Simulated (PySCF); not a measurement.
Ranking problems on computed properties.

All species are isolated and taken at one optimised geometry, non-relativistic unless stated. Electronic properties by PySCF.

The conformers computed, where there is a choice (atom-mapped SMILES and torsion angles):
- `[CH3:1][C:2](=[O:3])[C@H:4]([CH3:5])[CH2:6][SiH3:7]`: C1–C2–C4–C5 -93°, C2–C4–C6–Si7 -66°
- `[O:1]=[P@@H:2]([CH2:3][SiH3:4])[C:5]([F:6])=[C:7]([F:8])[F:9]`: O1–P2–C3–Si4 -63°, O1–P2–C5–F6 116°
- `[CH3:1][O:2][C@H:3]([CH3:4])[C:5](=[O:6])[Cl:7]`: C1–O2–C3–C4 -170°, O2–C3–C5–O6 11°
- `[CH3:1][O:2][c:3]1[p:4][cH:5][p:6][c:7]([C:8]#[N:9])[p:10]1`: C1–O2–C3–P4 -1°
- `[CH3:1][O:2][CH2:3][CH2:4][C:5](=[O:6])[Cl:7]`: C1–O2–C3–C4 180°, O2–C3–C4–C5 180°, C3–C4–C5–O6 0°
- `[CH3:1][CH2:2]/[CH:3]=[CH:4]/[CH2:5][O:6][SiH3:7]`: C1–C2–C3–C4 -119°, C3–C4–C5–O6 -126°, C4–C5–O6–Si7 180°
- `[CH3:1][SiH2:2][CH2:3][CH2:4][C:5]([CH3:6])=[O:7]`: C1–Si2–C3–C4 -53°, Si2–C3–C4–C5 -64°, C3–C4–C5–C6 178°
- `[F:1][C:2]([F:3])([F:4])/[P:5]=[P:6]/[CH2:7][SiH3:8]`: F1–C2–P5–P6 151°, P5–P6–C7–Si8 -88°
- `[CH3:1]/[C:2]([F:3])=[P:4]/[CH2:5][P:6]([CH3:7])[CH3:8]`: C2–P4–C5–P6 -68°, P4–C5–P6–C7 -75°
- `[CH3:1][CH2:2][C@H:3]1[CH2:4][Si@H:5]([OH:6])[CH2:7]1`: C1–C2–C3–C4 178°, H–O6–Si5–C4 -45°
- `[NH2:1][C:2](=[O:3])[C:4]#[C:5][CH:6]([F:7])[F:8]`: H–N1–C2–O3 0°, H–N1–C2–O3 180°
- `[CH3:1][Si:2]([CH3:3])([CH3:4])[CH2:5][PH:6][SiH3:7]`: C1–Si2–C5–P6 63°, Si2–C5–P6–Si7 170°

Question: Rank by lowest triplet excitation (Tamm–Dancoff), highest first (TDA B3LYP/def2-SVPD at GFN2-xTB geometries).
A. `COc1pcpc(C#N)p1`
B. `O=[P@@H](C[SiH3])C(F)=C(F)F`
C. `COCCC(=O)Cl`
D. `CO[C@H](C)C(=O)Cl`
E. `CC(=O)[C@H](C)C[SiH3]`

Answer: C (4.67 eV), D (4.41 eV), B (4.28 eV), E (3.86 eV), A (2.36 eV).

Question: Give the two extremes of that set in kJ/mol.

Answer: `COc1pcpc(C#N)p1`: 228 kJ/mol; `COCCC(=O)Cl`: 450 kJ/mol.

Question: Rank by dipole moment, lowest first (B3LYP/def2-SVPD at GFN2-xTB geometries).
A. `FC(F)=C([P@H](C[SiH3])=O)F`
B. `[SiH3]C[C@H](C(C)=O)C`
C. `CC/C=C/CO[SiH3]`
D. `CO[C@H](C)C(=O)Cl`

Answer: C (1.14 D), D (2.48 D), B (2.84 D), A (3.77 D).

Question: Give the two extremes of that set in atomic units.

Answer: `CC/C=C/CO[SiH3]`: 0.45 au; `O=[P@@H](C[SiH3])C(F)=C(F)F`: 1.48 au.

Question: Rank by static isotropic polarisability, lowest first (B3LYP/def2-SVPD at GFN2-xTB geometries).
A. `CC(=O)CC[SiH2]C`
B. `CO[C@H](C)C(=O)Cl`
C. `CC/C=C/CO[SiH3]`
D. `COc1pcpc(C#N)p1`
E. `O=[P@@H](C[SiH3])C(F)=C(F)F`

Answer: B (72.1 au), A (89.9 au), E (91.7 au), C (95.0 au), D (150.9 au).

Question: Rank by smallest rotational constant, highest first (GFN2-xTB).
A. `CC[C@H]1C[Si@H](O)C1`
B. `C/C(F)=P/CP(C)C`
C. `c1(pc(C#N)pcp1)OC`
D. `C[Si](C)(C)CP[SiH3]`
E. `FC(F)(F)/P=P/C[SiH3]`
F. `NC(=O)C#CC(F)F`
G. `CO[C@H](C)C(=O)Cl`

Answer: G (1.221 GHz), A (1.011 GHz), F (0.789 GHz), B (0.733 GHz), D (0.608 GHz), E (0.533 GHz), C (0.456 GHz).

Question: By how much do the two ends of that ranking differ?

Answer: By 0.765 GHz, between `CO[C@H](C)C(=O)Cl` and `COc1pcpc(C#N)p1`.

Question: Rank by electronic spatial extent ⟨r²⟩ about the centre of nuclear charge, lowest first (B3LYP/def2-SVPD at GFN2-xTB geometries).
A. `p1cpc(OC)pc1C#N`
B. `CO[C@H](C)C(=O)Cl`
C. `COCCC(=O)Cl`
D. `CC/C=C/CO[SiH3]`
E. `CC(=O)[C@H](C)C[SiH3]`

Answer: B (999 bohr²), E (1131 bohr²), C (1438 bohr²), D (1853 bohr²), A (2257 bohr²).

Question: Rank by lowest singlet excitation, lowest first (TDDFT B3LYP/def2-SVPD at GFN2-xTB geometries).
A. `CO[C@H](C)C(=O)Cl`
B. `CC/C=C/CO[SiH3]`
C. `C(=C(F)F)(F)[P@H](C[SiH3])=O`
D. `COCCC(=O)Cl`
E. `CC(=O)[C@H](C)C[SiH3]`
F. `COc1pcpc(C#N)p1`

Answer: F (3.15 eV), E (4.39 eV), A (4.87 eV), D (5.18 eV), C (6.03 eV), B (6.37 eV).

Run times: 12 timed runs behind this (inputs of 11 to 22 atoms) took 24 s to 2.6 min of wall time each (median 58 s), on one thread of various AMD EPYC, Arm Neoverse and Intel Xeon processors (where recorded). Some hosts were shared with other jobs.
